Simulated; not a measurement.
Several settings on one geometry of GaCl2(CN) (GaCNCl2) (that of the charge 0 singlet, PBE-D4/def2-SVP). The program on 4 threads of Intel Xeon Platinum 8488C on a shared host; times are rough.

```tsv
atom	x (Å)	y (Å)	z (Å)
Ga1	0.2892	0.4999	0.0060
Cl2	2.4215	0.5009	0.0544
Cl3	-0.7723	2.3496	-0.0188
C4	-0.6752	-1.1671	-0.0150
N5	-1.2632	-2.1833	-0.0266
```

Totals from different functionals, basis sets or treatments of relativity can't be compared as stabilities.

DK, ANO-RCC and x2c sets are all-electron and run with scalar relativity unless a key says otherwise. B3LYP takes the VWN-RPA correlation.

The spins typed aren't always the lowest for that charge.

Task: Give the basis size and estimate the energy, ⟨S²⟩ and time of these runs.

| run | method | charge | state | further keys |
| --- | --- | --- | --- | --- |
| 1 | UKS RPBE-D4/def2-TZVP | 0 | triplet | scf: {lower_state_search: light} |
| 2 | RKS B3LYP/cc-pVTZ-DK | 0 | singlet | nuclear_model: gaussian; forces asked |
| 3 | UKS PBE/def2-mTZVP | 0 | singlet | – |

Result: 
```
run  functions  energy (Eh)  ⟨S²⟩  wall time
  1        184   -2937.9386  2.01       19 s
  2        171   -2960.2579     –      1.7 s
  3        118   -2937.4826  0.00     0.75 s
```
